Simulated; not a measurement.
Reactions of CH₆Cl₂O₂Si₂ (`O[SiH](Cl)C[SiH](O)Cl`).

Isolated molecules relaxed with PBE0-D4/def2-TZVP; ΔE leaves out vibrations. CCSD(T)/CBS is the MP2 limit (def2-TZVPP, def2-QZVPP) plus CCSD(T) − MP2 in def2-TZVPP, frozen cores. This one scheme is used for every species, atoms too. DFT in def2-TZVPP. Open shells (•) are unrestricted, without spin–orbit coupling. Spin–orbit coupling would lower the free atoms: a little for C, Cl, O, Si. For Ge outer-core shells are correlated without core-valence functions, so the limit isn't a true one: a few kJ/mol of doubt a bond, and 10 to 20 or more in all where bonds break to atoms. Scalar relativity is left out up to krypton. One conformer a species, not always the lowest.

| reaction | CCSD(T)/CBS(def2) (kcal/mol) |
| --- | --- |
| `O[Si@H](Cl)C[Si@H](O)Cl` → `O[SiH](Cl)CCl` + `O[SiH]` | 94.5 |
| `O[Si@H](Cl)C[Si@H](O)Cl` + H₂S → `O[SiH](S)Cl` + `C[SiH](O)Cl` | ? |
| `O[Si@H](Cl)C[Si@H](O)Cl` + `N[SiH](O)O` → `O[SiH](O)N[SiH](O)Cl` + `C[SiH](O)Cl` | -15.3 |
| `O[Si@H](Cl)C[Si@H](O)Cl` + `N[SiH](O)F` → `O[Si@H](F)N[Si@H](O)Cl` + `C[SiH](O)Cl` | -14.7 |
| `O[Si@H](Cl)C[Si@H](O)Cl` + CH₃OH → `CO[SiH](O)Cl` + `C[SiH](O)Cl` | ? |
| `O[Si@H](Cl)C[Si@H](O)Cl` + H₂O → `O[SiH](O)C[SiH](O)Cl` + HCl | -3.5 |
| `O[Si@H](Cl)C[Si@H](O)Cl` → C• + 2 Cl• + 6 H• + 2 O• + 2 Si• | ? |
| `O[Si@H](Cl)C[Si@H](O)Cl` + `O=CN[SiH2]O` → `O[SiH2]N[SiH](O)Cl` + `O=CC[SiH](O)Cl` | 0.9 |
| `O[Si@H](Cl)C[Si@H](O)Cl` + `C[SiH](O)O` → `O[SiH](O)C[SiH](O)Cl` + `C[SiH](O)Cl` | -3.8 |
| `O[Si@H](Cl)C[Si@H](O)Cl` + `[OH][GeH3]` → `O[SiH](Cl)[O][GeH3]` + `C[SiH](O)Cl` | -27.4 |

Task: Fill in the missing values. (Best estimate.)

Result: Computed: `O[Si@H](Cl)C[Si@H](O)Cl` + H₂S → `O[SiH](S)Cl` + `C[SiH](O)Cl`: -9.6 kcal/mol; `O[Si@H](Cl)C[Si@H](O)Cl` + CH₃OH → `CO[SiH](O)Cl` + `C[SiH](O)Cl`: -22.7 kcal/mol; `O[Si@H](Cl)C[Si@H](O)Cl` → C• + 2 Cl• + 6 H• + 2 O• + 2 Si•: +1166.4 kcal/mol.

Largest T1 diagnostic: 0.016, for `O[SiH]`.

Wall-clock times of runs on species here (2 to 14 atoms): PBE0-D4/def2-TZVPP single point (21 runs), 0.2 to 9.5 s each on 2 to 4 threads, plus one NVIDIA H100 GPU for 5 of the runs; PBE0-D4/def2-TZVP relaxation (21 runs), 0.6 s to 3.8 min each on 2 to 4 threads, plus one NVIDIA H100 GPU for 6 of the runs. They ran on various AMD EPYC, Arm Neoverse and Intel Xeon processors (where recorded). Some hosts and some GPUs were shared with other jobs. The program was a development build.
